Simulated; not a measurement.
Reactions of BH8NSi2, SMILES `BN[SiH2][SiH3]`.

Gas-phase electronic energies from the program, PBE0-D4/def2-TZVP geometries. CCSD(T)/CBS is the MP2 limit (def2-TZVPP, def2-QZVPP) plus CCSD(T) − MP2 in def2-TZVPP, frozen cores. This one scheme is used for every species. Functionals use def2-TZVPP. For Ga outer-core shells are correlated without core-valence functions, which leaves a few kJ/mol of doubt a bond. Scalar relativity is left out up to krypton. Each species was taken in one conformer, which may not be the lowest.

| reaction | PBE-D4 (kcal/mol) |
| --- | --- |
| `BN[SiH2][SiH3]` + `OB[SiH3]` → `BOB[SiH3]` + `N[SiH2][SiH3]` | 10.7 |
| `BN[SiH2][SiH3]` + `N=C(O)Cl` → `BOC(=N)Cl` + `N[SiH2][SiH3]` | 11.5 |
| `BN[SiH2][SiH3]` + H₂S → `[SiH3][SiH2]S` + `BN` | -7.5 |
| `BN[SiH2][SiH3]` + `[OH][GaH2]` → `[SiH3][O][GaH2]` + `BN[SiH3]` | -18.0 |
| `BN[SiH2][SiH3]` + `CN[SiH2]O` → `CN([SiH3])[SiH2]O` + `BN[SiH3]` | -8.2 |
| `BN[SiH2][SiH3]` + CH₃OH → `BN[SiH2]CO` + SiH₄ | 4.5 |
| `BN[SiH2][SiH3]` + `OB(Cl)CF` → `FCB(Cl)O[SiH3]` + `BN[SiH3]` | -17.8 |
| `BN[SiH2][SiH3]` + `COB(C)O` → `COB(C)O[SiH3]` + `BN[SiH3]` | -15.4 |
| `BN[SiH2][SiH3]` + H–F → `F[SiH2][SiH3]` + `BN` | -20.2 |

Q: Give the CCSD(T)/CBS values in the same order. (An estimate is asked.)

A: Computed: 7.9, 9.4, -5.1, -24.7, -13.4, 2.5, -24.7, -21.9, -20.0 kcal/mol.

Largest T1 diagnostic: 0.015, for `[OH][GaH2]`.

Wall times of runs on species here (2 to 15 atoms): PBE-D4/def2-TZVPP single point (23 runs), 0.2 to 15 s each on 2 to 4 threads, plus one NVIDIA H100 GPU for 2 of the runs; PBE0-D4/def2-TZVP vibrational analysis (18 runs), 1.2 s to 3.9 min each on 2 to 4 threads. They ran on various AMD EPYC and Arm Neoverse processors (where recorded). Some hosts and some GPUs were shared, and the program was a development build.
